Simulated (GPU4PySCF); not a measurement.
C6H18Al2O4, neutral, multiplicity 1.

```xyz
30

Al     1.0001     0.0759    -0.6909
Al    -1.1576     0.1657     0.6151
C     -0.1227     1.7823    -0.1985
H      0.8806     2.2282    -0.1744
H     -0.6036     2.2808     0.6551
H     -0.6181     2.1210    -1.1099
O      2.4208    -0.0370     0.2342
C      2.6124    -0.2577     1.6075
H      3.6842    -0.3147     1.8217
H      2.1792     0.5478     2.2125
H      2.1508    -1.1995     1.9358
O      1.1200     0.1301    -2.3799
C      2.2093    -0.0924    -3.2400
H      2.3361     0.7630    -3.9126
H      3.1472    -0.2360    -2.6899
H      2.0323    -0.9826    -3.8548
C     -0.2732    -1.5424    -0.2452
H     -0.8061    -2.0261     0.5853
H      0.6802    -2.0877    -0.2496
H     -0.8042    -1.7963    -1.1645
O     -0.8090     0.2165     2.2752
C     -1.0044    -0.6865     3.3280
H     -0.4569    -0.3435     4.2117
H     -2.0647    -0.7695     3.5950
H     -0.6360    -1.6926     3.0802
O     -2.7481     0.2006     0.0272
C     -3.2248     0.1252    -1.2911
H     -3.9962     0.8853    -1.4536
H     -2.4329     0.2854    -2.0369
H     -3.6722    -0.8572    -1.4839
```

Coordinates come from a ωB97X-D3(BJ)/def2-TZVP optimisation. The isomer is the one that the SMILES or the coordinates give; other isomers of the formula were not compared. The values are those of a single conformer.

Calculation: PBE/pcSseg-1 run with GPU4PySCF. Non-relativistic, no solvent.

Problem. Give the absolute GIAO shielding of each atom: isotropic value and principal components (ppm). (An estimate is asked for; the answer gives what the named calculation found.)

Solution. 
| atom | σ(iso) | σ11 | σ22 | σ33 | span |
|---|---|---|---|---|---|
| Al1 | 478.8 | 428.6 | 444.9 | 562.8 | 134.2 |
| Al2 | 479.6 | 425.1 | 449.4 | 564.2 | 139.1 |
| C3 | 188.3 | 181.4 | 185.6 | 197.9 | 16.4 |
| H4 | 30.9 | 26.1 | 29.8 | 36.7 | 10.6 |
| H5 | 30.8 | 26.2 | 29.7 | 36.5 | 10.3 |
| H6 | 31.5 | 27.5 | 28.1 | 38.7 | 11.3 |
| O7 | 298.6 | 203.4 | 336.8 | 355.5 | 152.1 |
| C8 | 125.7 | 98.9 | 100.6 | 177.5 | 78.5 |
| H9 | 27.6 | 23.0 | 25.4 | 34.4 | 11.4 |
| H10 | 27.6 | 23.4 | 26.2 | 33.1 | 9.6 |
| H11 | 27.8 | 23.7 | 26.3 | 33.3 | 9.6 |
| O12 | 315.2 | 265.3 | 326.7 | 353.5 | 88.1 |
| C13 | 125.5 | 94.6 | 99.6 | 182.3 | 87.6 |
| H14 | 27.5 | 22.9 | 24.7 | 34.9 | 12.0 |
| H15 | 27.3 | 22.1 | 25.6 | 34.3 | 12.1 |
| H16 | 27.5 | 22.9 | 24.8 | 34.9 | 12.0 |
| C17 | 189.7 | 180.3 | 190.4 | 198.3 | 18.1 |
| H18 | 30.7 | 26.7 | 29.0 | 36.5 | 9.8 |
| H19 | 30.9 | 26.3 | 29.7 | 36.6 | 10.4 |
| H20 | 31.3 | 27.3 | 28.3 | 38.4 | 11.1 |
| O21 | 298.7 | 229.9 | 323.1 | 343.2 | 113.2 |
| C22 | 126.3 | 97.7 | 100.0 | 181.1 | 83.4 |
| H23 | 27.7 | 23.5 | 24.9 | 34.7 | 11.1 |
| H24 | 27.4 | 22.7 | 24.9 | 34.7 | 12.0 |
| H25 | 27.7 | 23.1 | 25.7 | 34.2 | 11.1 |
| O26 | 316.6 | 269.1 | 329.4 | 351.3 | 82.2 |
| C27 | 126.9 | 97.1 | 102.9 | 180.6 | 83.5 |
| H28 | 27.6 | 23.2 | 24.6 | 34.9 | 11.6 |
| H29 | 27.7 | 22.6 | 26.9 | 33.5 | 10.9 |
| H30 | 27.6 | 23.7 | 24.5 | 34.7 | 11.0 |
